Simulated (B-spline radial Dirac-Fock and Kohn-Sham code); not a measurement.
Satellites and hypersatellites of the K lines of Sg²⁺

System: the Sg²⁺ ion in the configuration [Rn] 5f14 6d3 7s1 (predicted ground configuration).

These are calculated numbers from an atomic code on a B-spline grid; the model is Dirac-Fock (average of configuration) total-energy differences with a finite nucleus, the Breit interaction including its frequency dependence, and self-energy and vacuum-polarisation corrections. Each two-hole energy is an average over J within one jj subconfiguration, not an observable level; in light atoms, where LS coupling holds, the j-resolved values are not observed lines, and for a K spectator the Kα1 hypersatellite is nearly forbidden. No correlation.

Lines without a spectator: Kα2 (K-L2) 132949.8 eV, Kα1 (K-L3) 140818.9 eV, Kβ3 (K-M2) 156484.3 eV, Kβ1 (K-M3) 158376.3 eV. Shifts in eV with one spectator hole (a dash: not computed, or left out as unreliable):

```tsv
spectator hole	Kα2	Kα1	Kβ3	Kβ1
K (1s)	+1846.1	+2179.8	+2456.4	+2537.7
L2 (2p1/2)	+287.9	+452.0	–	+713.6
L3 (2p3/2)	+118.3	+165.3	+358.7	–
M2 (3p1/2)	–	+82.1	+125.3	+152.5
M3 (3p3/2)	+21.95	–	+71.1	+78.6
M4 (3d3/2)	+4.94	+4.86	–	–
M5 (3d5/2)	-1.50	+5.83	–	–
```

Run: 110 s of CPU time on 1 thread of Intel(R) Xeon(R) Platinum 8259CL CPU @ 2.50GHz (shared host), peak memory 0.70 GiB.
